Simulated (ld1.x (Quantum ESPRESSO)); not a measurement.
# Pr ultrasoft: all-electron and pseudo phase curves

| Property | Result |
| --- | --- |
| Element | praseodymium (Pr) |
| Generator | ld1.x (Quantum ESPRESSO) 7.5 |
| Type | ultrasoft |
| Functional | PBE |
| Relativity | scalar-relativistic |
| Frozen core | [Kr] 4d10 |
| Valence charge | 13 |
| Reference configuration | 4f3 5s2 5p6 5d0 6s2 6p0 |
| Partial waves | 5s (bound): rcut 1.95, rcutus 2.20 bohr; 6s (bound): rcut 1.95, rcutus 2.20 bohr; 5p (bound): rcut 3.20, rcutus 3.45 bohr; 6p (bound, empty): rcut 3.20, rcutus 3.45 bohr; 5d (bound, empty): rcut 2.65, rcutus 3.72 bohr; 5d channel at 3.15 Ry: rcut 2.65, rcutus 3.72 bohr; 4f (bound): rcut 1.50, rcutus 2.00 bohr; 4f channel at 0.5 Ry: rcut 1.50, rcutus 2.00 bohr |
| Local potential | all-electron potential smoothed inside 2.20 bohr (lloc = -1) |
| Core correction | a·sin(br)/r model core inside 1.85 bohr |
| Augmentation charge | PSQ, radius 1.60 bohr |

The phase is arctan(r·u′/u) with u = r·R(r), unwrapped; energies in Ry, scanned from -5 to 5 Ry. A pole is an energy at which the radial function vanishes at the test radius. The pseudo phase is shifted by a multiple of π to meet the all-electron one at the reference energy, and phase errors are pseudo minus all-electron; the curves can meet again beyond the range given. Levels narrower than the energy grid can be missing from the lists of poles. n/a: not evaluated, since a narrow level or a reset projector energy made the automatic matching unsafe.

Q: For each channel, where are the poles, and over which energies does the pseudopotential scatter like the atom?

A:

```csv
channel,radius (bohr),reference energy (Ry),"poles, all-electron","poles, pseudo",unbroken range about the reference energy with phases within 0.05 rad,phase error 1 Ry above the reference energy (rad)
s,4.07,-0.25,"0.68, 4.52","0.65, 2.28",n/a,n/a
p,4.07,-0.09,"-1.56, 1.38","-1.55, -1.30, 1.07",-1.1 to 0.2,-0.066
d,4.07,-0.15,"0.12, 2.73","0.12, 2.73",below 4.4,-0.005
f,4.07,-0.09,"-0.07, 1.82, 4.80","-0.07, 1.82, 4.91",below 3.0,+0.000
```

The ghost test of this file was not conclusive. Its overlap operator is not positive definite in a basis up to 400 Ry (lowest eigenvalue p -0.52), so the file is unfit for use: the generalised eigenproblem breaks down once the basis is large enough, and its test numbers describe a broken file.

Phases in the f channel:

```
E (Ry)  all-electron  pseudo
 -5.00         1.464   1.464
 -4.74         1.462   1.462
 -4.48         1.459   1.459
 -4.22         1.455   1.455
 -3.96         1.452   1.452
 -3.70         1.448   1.448
 -3.44         1.444   1.444
 -3.18         1.440   1.440
 -2.92         1.434   1.434
 -2.66         1.429   1.429
 -2.40         1.422   1.422
 -2.14         1.415   1.415
 -1.88         1.406   1.406
 -1.62         1.395   1.395
 -1.36         1.382   1.382
 -1.10         1.366   1.366
 -0.84         1.345   1.345
 -0.58         1.315   1.315
 -0.32         1.262   1.262
 -0.06        -1.697  -1.698
  0.20        -1.958  -1.958
  0.46        -2.165  -2.165
  0.72        -2.791  -2.791
  0.98        -3.998  -3.998
  1.24        -4.444  -4.444
  1.50        -4.606  -4.606
  1.76        -4.696  -4.696
  2.02        -4.763  -4.763
  2.28        -4.831  -4.829
  2.54        -4.923  -4.919
  2.80        -5.111  -5.096
  3.06        -5.859  -5.753
  3.32        -7.260  -7.194
  3.58        -7.591  -7.569
  3.84        -7.705  -7.692
  4.10        -7.765  -7.755
  4.36        -7.805  -7.796
  4.62        -7.835  -7.826
  4.88        -7.861  -7.851
```

Timing: the calculation behind this took 1.8 s (wall time) on one thread (processor not recorded).
